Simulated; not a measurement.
Reaction (formal exchange of groups at the Al–N bond): `FC[NH][AlH2]` + `[CH3][SnH2][SiH3]` → `[CH3][SnH]([AlH2])[SiH3]` + `NCF`

Calculated with an electronic-structure code (gas phase, PBE0-D4/def2-TZVP geometries, no zero-point term in ΔE). CBS: MP2 limit from def2 TZ/QZ plus the TZ coupled-cluster correction, frozen cores. Functionals use def2-TZVPP. Elements past krypton have def2 core potentials. For Sn outer-core shells are correlated without core-valence functions, which leaves a few kJ/mol of doubt a bond. Each species was taken in one conformer, which may not be the lowest.

`FC[NH][AlH2]`:

```xyz
9

F    -0.926    1.137   -1.590
C    -0.655   -0.120   -1.036
N     0.512   -0.104   -0.248
Al    0.588    0.089    1.522
H    -0.578   -0.804   -1.887
H    -1.524   -0.381   -0.426
H     1.353   -0.094   -0.807
H     2.021    0.200    2.179
H    -0.791    0.077    2.294
```

`[CH3][SnH2][SiH3]`:

```xyz
11

C    -0.074   -0.913   -1.714
Sn    0.548   -0.690    0.328
Si   -0.404    1.463    1.343
H     0.343   -1.831   -2.128
H    -1.162   -0.960   -1.767
H     0.275   -0.065   -2.303
H     0.017   -2.049    1.224
H     2.259   -0.664    0.390
H    -1.891    1.441    1.296
H     0.020    1.622    2.759
H     0.068    2.647    0.573
```

`[CH3][SnH]([AlH2])[SiH3]`:

Cartesian coordinates in Å:
```
C 1.647 0.475 1.246
Sn -0.346 0.358 0.427
Al -0.750 1.973 -1.642
Si -0.771 -2.095 -0.225
H 1.748 -0.236 2.066
H 2.378 0.239 0.474
H 1.837 1.481 1.620
H -1.440 0.705 1.707
H -2.224 2.345 -2.106
H 0.479 2.551 -2.469
H -2.168 -2.287 -0.702
H -0.538 -3.008 0.927
H 0.148 -2.500 -1.326
```

`NCF`:

Z-matrix (Å, degrees):
```
C
F 1 1.406
N 1 1.402 2 113.7
H 1 1.092 2 106.1 3 121.3
H 1 1.092 2 106.1 3 -121.3
H 3 1.010 1 112.8 2 62.5
H 3 1.010 1 112.8 2 -62.5
```

```csv
species,PBE energy (Eh)
`FC[NH][AlH2]`,-437.88757
`[CH3][SnH2][SiH3]`,-546.48861
`[CH3][SnH]([AlH2])[SiH3]`,-789.38622
`NCF`,-194.97575
```

Question: Work out ΔE.

Answer: ΔE = (-789.38622) + (-194.97575) − (-437.88757) − (-546.48861) = 0.01421 Eh = +37.3 kJ/mol. CCSD(T)/CBS gives +46.4 kJ/mol.

Question: What do rigid-rotor, harmonic-oscillator terms from PBE0-D4/def2-TZVP frequencies (298.15 K, 1 bar) make of the CCSD(T)/CBS value? (Best estimate.)

Answer: Computed: ΔZPE = +8.7 kJ/mol, ΔH = +57.5 kJ/mol, ΔS = 18 J/(mol·K), ΔG = +52.1 kJ/mol.

Largest T1 diagnostic among the species: 0.012.

At CCSD(T), def2-SVP lies +7.1 kJ/mol from the extrapolated value and def2-TZVPP +4.9 kJ/mol. Leaving LDA and LC-ωPBE aside and taking each functional with its dispersion term where it has one, the values, not all of them listed here, spread over 25.6 kJ/mol, from PBE-D4 to B97M-V. LDA lies +6.7 kJ/mol from PBE without D4. In def2-TZVPP, CCSD(T) changes the Hartree–Fock value by −4.2 kJ/mol (the triples alone add −0.7 kJ/mol) and MP2 changes it by −3.6 kJ/mol.

Wall times of runs on species here (7 to 13 atoms): PBE-D4/def2-TZVPP single point (4 runs), 1.1 to 2.5 s each; LC-wPBE/def2-TZVPP single point (4 runs), 1.1 to 3.9 s each; CCSD(T)/def2-SVP single point (4 runs), 0.75 to 9 s each; B97M-V/def2-TZVPP single point (4 runs), 4 to 15 s each; CCSD(T)/def2-TZVPP single point (4 runs), 13 s to 2.8 min each; PBE0-D4/def2-TZVP vibrational analysis (4 runs), 32 s to 3.9 min each. They ran on 2 to 4 threads of Arm Neoverse V2 or Intel Xeon Platinum 8488C (where recorded). Some hosts were shared, and the program was a development build.
